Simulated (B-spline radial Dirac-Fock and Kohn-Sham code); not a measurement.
## What relativity does to the binding energies of Ds⁸²⁺

System: the Ds⁸²⁺ ion, configuration 1s2 2s2 2p6 3s2 3p6 3d10 (predicted ground configuration).

Both columns are ΔSCF binding energies of the configuration average from a B-spline atomic structure program: non-relativistic Hartree-Fock with a point nucleus, and Dirac-Fock with a finite nucleus and the Coulomb interaction alone, averaged over the two j levels with weights 2j+1.

```
shell  Hartree-Fock (eV)  Dirac-Fock (eV)  shift (eV)  shift (%)
   1s           152422.4         189534.3   +37111.89     +24.35
   2s            32430.8          43287.7   +10856.85     +33.48
   2p            31725.1          35703.7    +3978.68     +12.54
   3s            12687.4          15812.0    +3124.62     +24.63
   3p            12352.1          13686.5    +1334.34     +10.80
   3d            11756.3          11917.0     +160.74      +1.37
```

Relativity binds 1s, 2s, 2p, 3s, 3p, 3d more strongly, among those listed most of all 2s in relative terms.

Values without a named source are computed, but for edge energies of neutral atoms, which are taken from tables.
